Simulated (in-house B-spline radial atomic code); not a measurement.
Orbital energies and mean radii along the 77-electron series, configuration 1s2 2s2 2p6 3s2 3p6 3d10 4s2 4p6 4d10 4f14 5s2 5p6 5d3/2(4) 5d5/2(5). The effective charge is n√(-2ε), a non-relativistic measure. Computed with a B-spline radial code for spherical atoms: Dirac-Hartree-Fock, jj configuration that fills j = l - 1/2 first, finite nuclei.

```json
{"ion": "Am18+", "Z": "95", "energy of 5d3/2 (Eh)": "-17.129", "mean radius of 5d3/2 (bohr)": "0.75471", "energy of 4d5/2 (Eh)": "-44.717", "mean radius of 4d5/2 (bohr)": "0.34305", "effective charge of 5d3/2": "29.265"}
{"ion": "Cm19+", "Z": "96", "energy of 5d3/2 (Eh)": "-18.522", "mean radius of 5d3/2 (bohr)": "0.73541", "energy of 4d5/2 (Eh)": "-47.232", "mean radius of 4d5/2 (bohr)": "0.3375", "effective charge of 5d3/2": "30.432"}
{"ion": "Bk20+", "Z": "97", "energy of 5d3/2 (Eh)": "-19.961", "mean radius of 5d3/2 (bohr)": "0.71716", "energy of 4d5/2 (Eh)": "-49.814", "mean radius of 4d5/2 (bohr)": "0.33212", "effective charge of 5d3/2": "31.592"}
{"ion": "Cf21+", "Z": "98", "energy of 5d3/2 (Eh)": "-21.445", "mean radius of 5d3/2 (bohr)": "0.69989", "energy of 4d5/2 (Eh)": "-52.461", "mean radius of 4d5/2 (bohr)": "0.3269", "effective charge of 5d3/2": "32.745"}
{"ion": "Es22+", "Z": "99", "energy of 5d3/2 (Eh)": "-22.973", "mean radius of 5d3/2 (bohr)": "0.68349", "energy of 4d5/2 (Eh)": "-55.173", "mean radius of 4d5/2 (bohr)": "0.32184", "effective charge of 5d3/2": "33.892"}
{"ion": "Fm23+", "Z": "100", "energy of 5d3/2 (Eh)": "-24.546", "mean radius of 5d3/2 (bohr)": "0.6679", "energy of 4d5/2 (Eh)": "-57.95", "mean radius of 4d5/2 (bohr)": "0.31692", "effective charge of 5d3/2": "35.033"}
{"ion": "Md24+", "Z": "101", "energy of 5d3/2 (Eh)": "-26.164", "mean radius of 5d3/2 (bohr)": "0.65305", "energy of 4d5/2 (Eh)": "-60.793", "mean radius of 4d5/2 (bohr)": "0.31215", "effective charge of 5d3/2": "36.169"}
{"ion": "No25+", "Z": "102", "energy of 5d3/2 (Eh)": "-27.826", "mean radius of 5d3/2 (bohr)": "0.63889", "energy of 4d5/2 (Eh)": "-63.7", "mean radius of 4d5/2 (bohr)": "0.30751", "effective charge of 5d3/2": "37.3"}
{"ion": "Lr26+", "Z": "103", "energy of 5d3/2 (Eh)": "-29.533", "mean radius of 5d3/2 (bohr)": "0.62536", "energy of 4d5/2 (Eh)": "-66.671", "mean radius of 4d5/2 (bohr)": "0.30301", "effective charge of 5d3/2": "38.427"}
{"ion": "Rf27+", "Z": "104", "energy of 5d3/2 (Eh)": "-31.284", "mean radius of 5d3/2 (bohr)": "0.61242", "energy of 4d5/2 (Eh)": "-69.707", "mean radius of 4d5/2 (bohr)": "0.29863", "effective charge of 5d3/2": "39.55"}
{"ion": "Db28+", "Z": "105", "energy of 5d3/2 (Eh)": "-33.08", "mean radius of 5d3/2 (bohr)": "0.60003", "energy of 4d5/2 (Eh)": "-72.808", "mean radius of 4d5/2 (bohr)": "0.29437", "effective charge of 5d3/2": "40.669"}
{"ion": "Sg29+", "Z": "106", "energy of 5d3/2 (Eh)": "-34.92", "mean radius of 5d3/2 (bohr)": "0.58815", "energy of 4d5/2 (Eh)": "-75.972", "mean radius of 4d5/2 (bohr)": "0.29022", "effective charge of 5d3/2": "41.785"}
{"ion": "Bh30+", "Z": "107", "energy of 5d3/2 (Eh)": "-36.805", "mean radius of 5d3/2 (bohr)": "0.57675", "energy of 4d5/2 (Eh)": "-79.2", "mean radius of 4d5/2 (bohr)": "0.28619", "effective charge of 5d3/2": "42.898"}
```

Problem. How does the screening of 5d3/2 change?

Solution. Z less the effective charge goes from 65.74 at Z = 95 to 64.10 at Z = 107; as the effective charge is taken from the energy by the non-relativistic formula, relativistic binding enters this too.

Run times: 13 timed runs behind this took 0.78 to 1.4 s of wall time each (median 1.2 s), on one thread (processor not recorded).
